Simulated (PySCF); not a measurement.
Electron correlation in U(76+) (uranium, charge +76)

Starting occupation: [Ne] 3s2 3p4, 3p1/2 with m_j = -1/2, +1/2, 3p3/2 with m_j = +1/2, +3/2. Calculation: PySCF 2.14, in an uncontracted even-tempered set (17 s from 30 bohr⁻², ratio 2.4; 15 p from 39 bohr⁻², ratio 2.4; 4 d from 130 bohr⁻², ratio 2.6; 4 f from 200 bohr⁻², ratio 2.6); X2C-1e with screened-nucleus spin-orbit coupling, Gaussian nucleus. Frozen: 1s2; 14 electrons correlated; the 50 highest virtual spinors left out.

MP2 pair energies summed by pair of shells (mhartree):

```tsv
pair	energy	share (%)
2p3/2-2p3/2	-93.12	14.2
2p1/2-2p3/2	-92.07	14.0
3p1/2-3p3/2	-51.10	7.8
3p3/2-3s1/2	-48.59	7.4
2p3/2-3p1/2	-45.12	6.9
2p3/2-2s1/2	-43.88	6.7
3p1/2-3s1/2	-35.95	5.5
2p3/2-3p3/2	-33.64	5.1
2p3/2-3s1/2	-31.54	4.8
3p1/2-3p1/2	-29.51	4.5
2p1/2-2s1/2	-23.91	3.6
2p1/2-2p1/2	-23.01	3.5
2p1/2-3p1/2	-14.80	2.3
2p1/2-3p3/2	-13.80	2.1
2s1/2-2s1/2	-13.25	2.0
3s1/2-3s1/2	-12.19	1.9
2p1/2-3s1/2	-11.64	1.8
3p3/2-3p3/2	-11.63	1.8
2s1/2-3p1/2	-11.62	1.8
2s1/2-3s1/2	-9.04	1.4
2s1/2-3p3/2	-8.12	1.2
```

Total MP2 correlation energy: -657.55 mhartree.

At this charge the one-electron X2C treatment keeps the bare 1/r₁₂, with no two-electron picture change or Breit term. The effect here is smaller than on the frozen 1s shell.

Run time: the PySCF run behind this took 1.5 s of wall time on one thread of Arm Neoverse V2. The host was shared, so the time is rough. Work shared with other runs, such as the integrals, isn't counted.
